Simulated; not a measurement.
Sm(CH2SiH3)3 (C₃H₁₅Si₃Sm), 22 atoms. Hardware: 4 threads of AMD EPYC 9R45 on a shared host.

In the def2 sets Sm takes a core potential; there is no spin–orbit coupling. Correlated methods freeze 22 core orbitals; core or outer-core shells of Sm are correlated, in sets that lack core-valence functions. With an open 4f shell the SCF may have ended on a state above the lowest.

**Question.** How many basis functions does each of these runs have, and roughly what does it cost? PBE0-D4/def2-SVP, charge 0 sextet, relaxation, 25 steps; PBE0-D4/def2-TZVP, charge -1 quintet at the geometry of the charge 0 sextet, energy; LC-ωPBE/def2-TZVP, charge 0 sextet, energy, from earlier orbitals; PBE0-D4/def2-SVP, charge 0 sextet, energy, from earlier orbitals; PBE-D4/def2-SVP, charge 0 sextet, energy with a search over starts; PBE-D4/def2-TZVP, charge -1 quintet at the geometry of the charge 0 sextet, energy, from earlier orbitals; r2SCAN-D4/def2-TZVP, charge 0 sextet, energy and forces, from earlier orbitals; PBE0-D4/def2-TZVP, charge -1 septet at the geometry of the charge 0 sextet, energy, from earlier orbitals; PBE-D4/def2-TZVP, charge -1 septet at the geometry of the charge 0 sextet, energy, from earlier orbitals; PBE-D4/def2-SVP, charge 0 sextet, energy, from earlier orbitals; MP2/def2-SVP, charge 0 sextet, energy, from earlier orbitals; RPA@PBE/def2-SVP, charge 0 sextet, energy, from earlier orbitals.

**Answer.** Other jobs shared the machine, so times can vary by a factor of up to 3.

```json
{"run": "PBE-D4/def2-SVP, charge 0 sextet, energy, from earlier orbitals", "functions": "248", "fitting or Cholesky vectors": "2617", "wall time": "14 s", "peak host memory (GiB)": "1.3"}
{"run": "RPA@PBE/def2-SVP, charge 0 sextet, energy, from earlier orbitals", "functions": "248", "fitting or Cholesky vectors": "2373", "wall time": "15 s", "peak host memory (GiB)": "1.3"}
{"run": "PBE-D4/def2-TZVP, charge -1 septet at the geometry of the charge 0 sextet, energy, from earlier orbitals", "functions": "386", "fitting or Cholesky vectors": "2733", "wall time": "26 s", "peak host memory (GiB)": "2.6"}
{"run": "PBE-D4/def2-TZVP, charge -1 quintet at the geometry of the charge 0 sextet, energy, from earlier orbitals", "functions": "386", "fitting or Cholesky vectors": "2733", "wall time": "35 s", "peak host memory (GiB)": "2.7"}
{"run": "PBE0-D4/def2-SVP, charge 0 sextet, energy, from earlier orbitals", "functions": "248", "fitting or Cholesky vectors": "2373", "wall time": "39 s", "peak host memory (GiB)": "1.6"}
{"run": "MP2/def2-SVP, charge 0 sextet, energy, from earlier orbitals", "functions": "248", "fitting or Cholesky vectors": "2373", "wall time": "39 s", "peak host memory (GiB)": "1.7"}
{"run": "PBE-D4/def2-SVP, charge 0 sextet, energy with a search over starts", "functions": "248", "fitting or Cholesky vectors": "2617", "wall time": "56 s", "peak host memory (GiB)": "1.4"}
{"run": "LC-ωPBE/def2-TZVP, charge 0 sextet, energy, from earlier orbitals", "functions": "386", "fitting or Cholesky vectors": "2733", "wall time": "58 s", "peak host memory (GiB)": "2.6"}
{"run": "PBE0-D4/def2-TZVP, charge -1 septet at the geometry of the charge 0 sextet, energy, from earlier orbitals", "functions": "386", "fitting or Cholesky vectors": "2761", "wall time": "75 s", "peak host memory (GiB)": "3.3"}
{"run": "r2SCAN-D4/def2-TZVP, charge 0 sextet, energy and forces, from earlier orbitals", "functions": "386", "fitting or Cholesky vectors": "2733", "wall time": "92 s", "peak host memory (GiB)": "3"}
{"run": "PBE0-D4/def2-TZVP, charge -1 quintet at the geometry of the charge 0 sextet, energy", "functions": "386", "fitting or Cholesky vectors": "2761", "wall time": "1.9 min", "peak host memory (GiB)": "3.4"}
{"run": "PBE0-D4/def2-SVP, charge 0 sextet, relaxation, 25 steps", "functions": "248", "fitting or Cholesky vectors": "2567", "wall time": "5.1 min", "peak host memory (GiB)": "1.6"}
```
